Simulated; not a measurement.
Values are calculated unless marked as measured or tabulated.
All-electron atom: Si+ in [Ne] 3s2 3p1.

Level of theory: non-relativistic Kohn-Sham, BLYP, spin-polarised, spherical densities, point nucleus; open shells are filled with parallel spins first (a radial shooting solver on a logarithmic mesh with Libxc functionals).

Energy parts (eV):
| part | energy |
|---|---|
| total | -7866.639 |
| kinetic | 7855.890 |
| electron-nucleus | -18630.133 |
| Hartree | 3466.658 |
| exchange-correlation | -559.055 |

Orbitals (lengths in bohr, moments of r in powers of bohr; r(max) is where P^2 peaks; r(90%) holds 90 % of the orbital's charge):
\begin{tabular}{lrrrrrr}
orbital & occ. & eigenvalue (eV) & <1/r> & r(90%) & r(max) & <r^2> \\ \hline
1s up & 1 & -1792.104 & 13.57 & 0.199 & 0.07297 & 0.01677 \\
1s down & 1 & -1792.006 & 13.57 & 0.199 & 0.07297 & 0.01677 \\
2s up & 1 & -148.1126 & 2.567 & 0.899 & 0.4559 & 0.3889 \\
2s down & 1 & -148.0109 & 2.567 & 0.899 & 0.4560 & 0.3887 \\
2p up & 3 & -105.0982 & 2.459 & 0.905 & 0.3874 & 0.3655 \\
2p down & 3 & -104.9607 & 2.459 & 0.905 & 0.3875 & 0.3652 \\
3s up & 1 & -19.2571 & 0.6620 & 3.09 & 1.742 & 4.866 \\
3s down & 1 & -18.2983 & 0.6631 & 3.12 & 1.731 & 4.919 \\
3p up & 1 & -11.9028 & 0.5479 & 3.77 & 2.012 & 7.003 \\
3p down & 0 & -11.0051 & 0.5403 & 3.88 & 2.017 & 7.341 \\
3d up & 0 & -3.7765 & 0.3005 & 6.78 & 3.264 & 21.35 \\
\end{tabular}

The highest occupied level is 3p up at -11.903 eV. Summed over all electrons, <r^2> = 19.79 bohr^2, which gives a Langevin (diamagnetic) susceptibility term of -15.7 x 10^-6 cm^3/mol.

Timing: the calculation behind this took 0.1 s on one thread (processor not recorded).
